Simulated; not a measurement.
Q: Spin polarisation of the 4p5 shell in neutral bromine. Start: [Ar] 3d10 4s2 4p(up 2.5, down 2.5); electrons of 4p are moved from spin down to spin up, other shells keep equal spins. Calculated with a radial shooting solver on a logarithmic mesh with Libxc functionals: scalar-relativistic Kohn-Sham, LDA (Slater exchange, Perdew-Wang correlation), spin-polarised, spherical densities, point nucleus. Estimate the energy gained and the exchange splitting at a moment of 1 Bohr magnetons.

A: At moment 1 the spin-polarisation energy is -0.161 eV and the 4p exchange splitting 0.644 eV, that is 0.644 eV per Bohr magneton; E = -I m^2/4 would give I = 0.643 eV.

Two timed runs behind this took 0.15 s of wall time each, on one thread (processor not recorded).
